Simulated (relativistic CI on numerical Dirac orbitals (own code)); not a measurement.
Radial Dirac CI calculation of Ra³⁺.

Command:

```sh
python run_levels.py task.json out
```

Input:

```
atom Ra  Z=88  charge=3  electrons=85
nucleus A=226  rms_radius_fm=5.7211
hamiltonian dirac-coulomb  breit=on  qed=on  c_scale=1
orbitals kli  potential=per-configuration
slater_scale 1
correlation none
mixing on
grid step=0.0125 r_max=64.9
scf mixing=0.7 start=green max_iterations=150 tolerance=2e-08 node_fill=0.05
configurations
  [Xe] 4f14 5d10 6s2 6p5
  [Xe] 4f14 5d10 6s2 6p4 6d
  [Xe] 4f14 5d10 6s 6p6
  [Xe] 4f14 5d10 6s2 6p3 6d2
  [Xe] 4f14 5d10 6s2 6p4 6f
end
```

Output:

```
SCF 1: [Xe] 4f14 5d10 6s2 6p5
 iter      energy (Ha)   residual   last orbital (Ha)
    1    -24970.942165   3.42e+00     -2.58007
    2    -25019.271103   1.62e+00     -1.36138
    3    -25026.056668   1.57e-01     -1.59824
    4    -25026.127057   1.89e-02     -1.53914
    5    -25026.126257   4.90e-03     -1.54094
    6    -25026.127429   6.66e-04     -1.54316
    7    -25026.127339   5.17e-05     -1.54297
    8    -25026.127345   1.47e-05     -1.54299
    9    -25026.127347   9.38e-07     -1.54299
   10    -25026.127347   7.81e-08     -1.54299
   11    -25026.127347   9.93e-10     -1.54299
SCF 2: [Xe] 4f14 5d10 6s2 6p4 6d
 iter      energy (Ha)   residual   last orbital (Ha)
    1    -24970.678591   3.40e+00     -1.47789
    2    -25018.695959   1.61e+00     -0.78707
    3    -25025.328896   1.56e-01     -0.90740
    4    -25025.395284   1.94e-02     -0.87655
    5    -25025.394327   4.30e-03     -0.87722
    6    -25025.395357   6.16e-04     -0.87821
    7    -25025.395279   6.80e-05     -0.87811
    8    -25025.395287   1.76e-05     -0.87813
    9    -25025.395289   1.00e-06     -0.87813
   10    -25025.395289   1.31e-07     -0.87813
   11    -25025.395289   5.37e-10     -0.87813
SCF 3: [Xe] 4f14 5d10 6s 6p6
 iter      energy (Ha)   residual   last orbital (Ha)
    1    -24970.412716   3.41e+00     -2.58007
    2    -25018.569937   1.61e+00     -1.35461
    3    -25025.258455   1.57e-01     -1.59747
    4    -25025.328114   1.95e-02     -1.53748
    5    -25025.327260   4.74e-03     -1.53895
    6    -25025.328330   6.36e-04     -1.54104
      ... 16 steps not shown
SCF 5: [Xe] 4f14 5d10 6s2 6p4 6f
 iter      energy (Ha)   residual   last orbital (Ha)
    1    -24970.952939   3.39e+00     -0.61223
    2    -25018.498680   1.55e+00     -0.38713
    3    -25024.884786   1.55e-01     -0.43306
    4    -25024.942626   1.55e-02     -0.42946
    5    -25024.943444   2.73e-03     -0.42989
    6    -25024.944352   4.83e-04     -0.43010
    7    -25024.944280   8.97e-06     -0.43010
    8    -25024.944284   1.43e-05     -0.43011
    9    -25024.944281   1.70e-06     -0.43011
   10    -25024.944281   1.53e-08     -0.43011
orbital energies (Ha): 5s -9.8757  5p1/2 -7.9306  5p3/2 -6.5105  5d3/2 -3.6858  5d5/2 -3.4848  6s -2.2948  6p1/2 -1.7663  6p3/2 -1.5430
configuration averages (Ha): Dirac-Coulomb, Breit, QED
  6s2 6p5                     -25026.127347   31.931575   22.268106
  6s2 6p4 6d                  -25025.395289   31.929718   22.267942
  6s 6p6                      -25025.328262   31.931686   22.264905
  6s2 6p3 6d2                 -25024.620739   31.927728   22.267754
  6s2 6p4 6f                  -25024.944281   31.929568   22.268094
levels: no., configuration, term, J, E (cm-1), weight
   1 6s2 6p5                2P*  3/2              0.0  0.98
   2 6s2 6p5                2P*  1/2          49674.7  0.98
   3 6s2 6p4 6d             4D   3/2         134848.7  0.46
   4 6s2 6p4 6d             4D   5/2         135007.1  0.60
   5 6s2 6p4 6d             4D   7/2         136686.0  0.60
   6 6s2 6p4 6d             2P   1/2         136720.7  0.41
   7 6s2 6p4 6d             4F   9/2         141030.3  0.75
   8 6s2 6p4 6d             2S   1/2         141091.2  0.34
   9 6s2 6p4 6d             2F   7/2         143696.0  0.54
  10 6s2 6p4 6d             2D   3/2         151720.2  0.52
  11 6s2 6p4 6d             2D   5/2         159377.7  0.40
  12 6s2 6p4 6d             2D   3/2         163918.1  0.36
  13 6s2 6p4 6d             4F   5/2         166333.0  0.39
  14 6s2 6p4 6d             4P   1/2         173918.2  0.39
lowest total energy -24972.032712 Ha
end: converged
```

Against the reference input this run has: SCF mixing 0.7. The reference run ends at -24972.032712 Ha with Breit and QED terms. The change (SCF mixing 0.7) leaves the energy and the levels as they were.

With so few configurations and no correlation, terms lie too far apart (by 10 to 50 % or more near neutrality), their order can be wrong, and levels of other configurations are missing.
